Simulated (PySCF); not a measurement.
## Broadened absorption spectrum of C7H6O3

Compound: C₇H₆O₃.
SMILES: `O=COc1ccc(O)cc1`

Computed, not measured: PySCF 2.14.0, density-fitted response routines, TDDFT wB97X-D/def2-SVPD, vertical, gas phase, core orbitals frozen in the response. Geometry: PBE0-D3(BJ)/def2-SVP, one conformer, isolated molecule. Torsions of this conformer, `[O:1]=[CH:2][O:3][c:4]1[cH:5][cH:6][c:7]([OH:8])[cH:9][cH:10]1`: O1–C2–O3–C4 0°, C2–O3–C4–C5 -2°, H–O8–C7–C6 1°.

Computed states:

```tsv
state	E (eV)	f
S1	5.01	0.034
S2	5.60	0.249
S3	5.75	0.0016
S4	6.38	0.0001
S5	6.58	0.222
S6	6.89	0.356
```

Each state is given a Gaussian of 0.25 eV full width at half maximum, with ε(max) = 2.175×10⁸ f / Δν̃ (Δν̃ the width in cm⁻¹). The width is an assumption, not a result. The curve ends short of the highest state used, and states not computed would add to its high-energy end.

Task: Give the broadened spectrum and its maxima.

Result: 
E (eV), ε (L mol⁻¹ cm⁻¹) and a bar:
```
     4.63          7 
     4.71         72 
     4.78        369 
     4.85       1225 #
     4.92       2634 ###
     4.99       3665 ####
     5.06       3302 ####
     5.14       1723 ##
     5.21        638 #
     5.28        392 
     5.35       1539 ##
     5.42       5937 #######
     5.50      16558 ###################
     5.57      25520 ##############################
     5.64      25501 ##############################
     5.71      16555 ###################
     5.78       7017 ########
     5.86       1585 ##
     5.93        285 
     6.00         37 
     6.07          4 
     6.14          5 
     6.22         73 
     6.29        541 #
```

Maxima: 248 nm (5.01 eV), ε about 3700, made up of S1 (100%); 221 nm (5.61 eV), ε about 27000, made up of S2 (100%) (ε in L mol⁻¹ cm⁻¹; maxima over ε = 5, shares over 10%). At its high-energy end, 6.29 eV, the curve is still rising (ε about 540, from S5).

Task: What would ε be at 5.61 eV, the highest of these maxima, with half the width (0.125 eV)?

Result: About 53400 L mol⁻¹ cm⁻¹ against 26900, a factor of about 1.98; a lone state at its own centre would give exactly 2.

Task: Coming from long wavelengths, where does ε first pass 100 L mol⁻¹ cm⁻¹?

Result: At about 262 nm (4.72 eV), 0.28 eV below S1.

Task: On this curve, what absorbance would a 10⁻³ mol/L sample give at 254 nm over a 1 cm path?

Result: 254 nm is 4.881 eV, where ε is about 1800 L mol⁻¹ cm⁻¹, so A = ε c l ≈ 1.8 (Beer–Lambert, with the gas-phase spectrum and the assumed width).

The TDDFT wB97X-D/def2-SVPD run behind this (16 atoms in its input) took 76 s (wall time) on one thread of Arm Neoverse V1, with a peak memory of 1.2 GiB. The host was shared with other jobs.
